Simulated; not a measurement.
Molecular dynamics of CH8BNSi

Input:

```yaml
crystal:
  periodic: [false, false, false]
  atoms:
    - { symbol: B, position_ang: [0.893329, 0.848938, 1.105123] }
    - { symbol: "N", position_ang: [0.097424, 0.143877, 0.219911] }
    - { symbol: C, position_ang: [-1.366481, -0.018924, 0.455038] }
    - { symbol: Si, position_ang: [0.700338, -0.62878, -1.267441] }
    - { symbol: H, position_ang: [2.037037, 0.952856, 0.881442] }
    - { symbol: H, position_ang: [0.418472, 1.330142, 2.060272] }
    - { symbol: H, position_ang: [-1.649523, 0.488146, 1.388013] }
    - { symbol: H, position_ang: [-1.950258, 0.41622, -0.375358] }
    - { symbol: H, position_ang: [-1.636325, -1.086737, 0.536504] }
    - { symbol: H, position_ang: [0.383148, -2.037879, -1.216892] }
    - { symbol: H, position_ang: [2.124003, -0.422625, -1.35063] }
    - { symbol: H, position_ang: [0.025736, -0.040436, -2.402182] }
basis:
  gaussian: { orbitals: STO-3G }
hamiltonian:
  xc: pbe0
  dispersion: d4
md:
  timestep: 0.5
  n_steps: 100
  ensemble: nve
  temperature: 1000.0
  initial_velocities: maxwell_boltzmann
  seed: 428858
scf:
  lower_state_search: "off"
```

Launched with:

```bash
$ dft run input.yaml --threads 1 --pin off --max-ram 2048MiB --backend cpu --events-out ev --progress --plain --runs-dir out
```

It starts from a relaxed structure.

Output, in part (step lines, the closing report, with atoms numbered from 0):

```
md step     0: t =     0.00 fs  T =  1000.0 K  F+E_penalty+E_count = -11073.73096482 eV  E_kin = 1.292600 eV  conserved = -11072.43836483 eV  (12 SCF iters)
[... lines left out ...]
Total energy: -11073.24742047 eV, -406.9343369855 hartree
Atom 0 at     0.847907     0.904713     1.072948 Å, force     0.955987     0.647444     0.510333 eV/Å
Atom 1 at     0.100426     0.109142     0.230850 Å, force     0.227453     0.711869    -1.464868 eV/Å
Atom 2 at    -1.362455     0.008242     0.476613 Å, force     1.720261    -3.303563     3.187748 eV/Å
Atom 3 at     0.709187    -0.641180    -1.271188 Å, force     1.396113    -0.330062    -0.387113 eV/Å
Atom 4 at     1.986983     1.188810     0.843306 Å, force    -0.704562    -0.461742     0.040636 eV/Å
Atom 5 at     0.339986     1.322332     2.054076 Å, force     0.117111    -0.037949    -0.290414 eV/Å
Atom 6 at    -1.383527    -0.056933     1.615017 Å, force    -0.952814     0.144427    -1.534329 eV/Å
Atom 7 at    -1.969928     0.796134     0.139028 Å, force    -1.060914     1.983803    -0.979091 eV/Å
Atom 8 at    -1.707190    -0.955098     0.056358 Å, force    -0.351303     0.251832     0.135758 eV/Å
Atom 9 at     0.156522    -1.945487    -1.415312 Å, force    -0.235943    -0.629227     0.463083 eV/Å
Atom 10 at     2.194123    -0.773392    -1.195829 Å, force    -1.227527     0.344745    -0.032558 eV/Å
Atom 11 at     0.286191    -0.070365    -2.535123 Å, force     0.116139     0.678423     0.350815 eV/Å
Dipole moment:    -0.247583    -0.193097    -0.293458 e Å
```

The steps, from the saved trajectory:

```
time (fs)  T (K)  potential energy less start (eV)  conserved less start (meV/atom)
      0.0   1000                             0.000                             0.00
      1.5    750                             0.329                             0.50
      3.0    496                             0.660                             0.78
      4.5    548                             0.589                             0.37
      6.0    500                             0.650                             0.34
      7.5    306                             0.906                             0.67
      9.0    316                             0.892                             0.67
     10.5    539                             0.600                             0.40
     12.0    684                             0.412                             0.35
     13.5    646                             0.462                             0.40
     15.0    533                             0.611                             0.66
     16.5    589                             0.537                             0.46
     18.0    615                             0.500                             0.25
     19.5    397                             0.785                             0.51
     21.0    226                             1.010                             0.75
     22.5    350                             0.845                             0.45
     24.0    464                             0.696                             0.31
     25.5    396                             0.788                             0.57
     27.0    428                             0.747                             0.64
     28.5    617                             0.498                             0.25
     30.0    600                             0.522                             0.40
     31.5    500                             0.653                             0.54
     33.0    455                             0.709                             0.38
     34.5    339                             0.862                             0.63
     36.0    368                             0.823                             0.58
     37.5    491                             0.661                             0.29
     39.0    436                             0.735                             0.47
     40.5    410                             0.770                             0.69
     42.0    622                             0.492                             0.31
     43.5    686                             0.409                             0.23
     45.0    495                             0.660                             0.61
     46.5    426                             0.750                             0.65
     48.0    550                             0.587                             0.44
     49.5    633                             0.478                             0.36
```

All steps were run. The conserved energy stayed within 0.81 meV per atom of its start (net change 0.36 meV per atom), so the integration is sound. A run of 0.05 ps of so small a system gives no equilibrium averages. Limits of this set-up: minimal basis.

The same pairs are bonded in the first frame and the last. Pairs count as bonded within 1.25 times the sum of covalent radii (0.12 Å more for H–H).

Last frame:

```xyz
12
Properties=species:S:1:pos:R:3
B 0.848 0.905 1.073
N 0.100 0.109 0.231
C -1.363 0.008 0.477
Si 0.709 -0.641 -1.271
H 1.987 1.189 0.843
H 0.340 1.322 2.054
H -1.383 -0.057 1.615
H -1.970 0.796 0.139
H -1.707 -0.955 0.056
H 0.157 -1.946 -1.415
H 2.194 -0.773 -1.196
H 0.286 -0.070 -2.535
```

Run time: 2 min on 1 thread of Arm Neoverse V2, with other jobs on the host, peak memory 0.19 GiB.
